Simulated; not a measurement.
The numbers below are computed, except where a source is named.
Lr II, 102 electrons, occupied as [Rn] 5f11 6d3 7s2 (not the ground configuration). Code: a radial shooting solver on a logarithmic mesh with Libxc functionals. Model: Dirac Kohn-Sham, BLYP, spin-unpolarised, spherical densities, finite nucleus; open shells fill j = l - 1/2 first; Fermi nuclear charge, rms radius 5.95 fm (estimated from 0.836 A^(1/3) + 0.57 fm).

X-ray form factor f0, the Fourier transform of the density (f0(0) = 102):

sin(theta)/lambda (1/angstrom)  f0 (electrons)
0.05                                   100.665
0.1                                     97.170
0.15                                    92.555
0.2                                     87.638
0.25                                    82.804
0.3                                     78.184
0.4                                     69.770
0.5                                     62.589
0.6                                     56.595
0.8                                     47.368
1                                       40.618
1.25                                    34.274
1.5                                     29.253
2                                       21.532

Cost: the run behind this needed 0.21 s of wall time on one thread (processor not recorded).
